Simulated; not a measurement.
def2 core potentials replace the inner electrons of Sn.

B3LYP has the VWN-RPA correlation part, as in Gaussian. 

Cartesian coordinates (Å):
```xyz
57

Sn     2.5376     0.1185    -0.4570
Sn     0.7420     2.8627    -0.0485
Sn    -2.5244     2.6977    -0.3944
Sn    -3.9976    -0.1902     0.1632
Sn    -2.2422    -2.9441    -0.2316
Sn     1.0238    -2.7628     0.1140
O      1.7869     1.4540     1.0577
O     -1.0073     2.8942     1.0891
O     -3.2326     1.4541     1.1887
O     -3.0757    -1.6885     1.2793
O     -0.7169    -2.9022     1.2566
O      1.9251    -1.1984     1.1363
Sn     1.2988     0.1461     2.6835
Sn    -1.7411     1.7033     2.7262
Sn    -1.5721    -1.6991     2.8247
O     -0.6991     0.0254     1.9337
O      0.2011     1.7325     3.6595
O     -2.5146    -0.0116     3.7811
O      0.3587    -1.4791     3.7565
O      1.5805     1.6259    -1.5679
O     -0.7887     2.8259    -1.5404
O     -3.4258     1.1231    -1.4213
O     -3.2928    -1.5285    -1.3448
O     -0.4994    -2.9653    -1.3731
O      1.7364    -1.5374    -1.4762
Sn     0.0845     1.6254    -3.1033
Sn    -2.7819    -0.2197    -2.9767
Sn     0.2533    -1.7758    -3.0054
O     -0.7958    -0.0988    -2.2104
O     -1.8393     1.3860    -4.0638
O     -1.6818    -1.7840    -3.9722
O      1.0890    -0.0573    -4.0226
H      1.5111     4.3882     0.0260
H     -3.4557     4.1215    -0.5574
H     -5.6953    -0.2699     0.3436
H     -3.0268    -4.4606    -0.3090
H      1.9389    -4.1988     0.2727
H      2.7515     0.2439     3.5950
H     -2.4909     2.9271     3.6680
H     -2.1989    -2.9364     3.8360
H      0.5386     2.3822     4.3054
H     -3.2044    -0.0262     4.4719
H      0.7636    -2.0657     4.4234
H      0.6854     2.8607    -4.1340
H     -4.2338    -0.3185    -3.8877
H      0.9775    -3.0020    -3.9653
H     -2.2846     2.0290    -4.6487
H     -2.0590    -2.4993    -4.5200
H      1.4330    -0.0665    -4.9369
C      4.7240     0.2044    -0.3949
C      5.1350     0.7399     0.9300
C      5.4921    -0.0243     1.9833
H      5.0121     0.8387    -1.2548
H      5.0336    -0.8434    -0.5768
H      5.1374     1.8386     1.0366
H      5.5061    -1.1254     1.9235
H      5.8204     0.4306     2.9299
```
Charge +2, spin multiplicity 1.

**Question.** What is the computed total energy, HOMO, vertical electron affinity (Delta-SCF), HOMO–LUMO gap and LUMO (B3LYP-D3(BJ)/def2-SVP // PBE-D3(BJ)/def2-SVP)?

**Answer.** 
```json
{
  "total_energy": "-4203.7125 Ha",
  "HOMO": "-11.59 eV",
  "vertical electron affinity (Delta-SCF)": "6.54 eV",
  "HOMO–LUMO gap": "3.95 eV",
  "LUMO": "-7.64 eV"
}
```
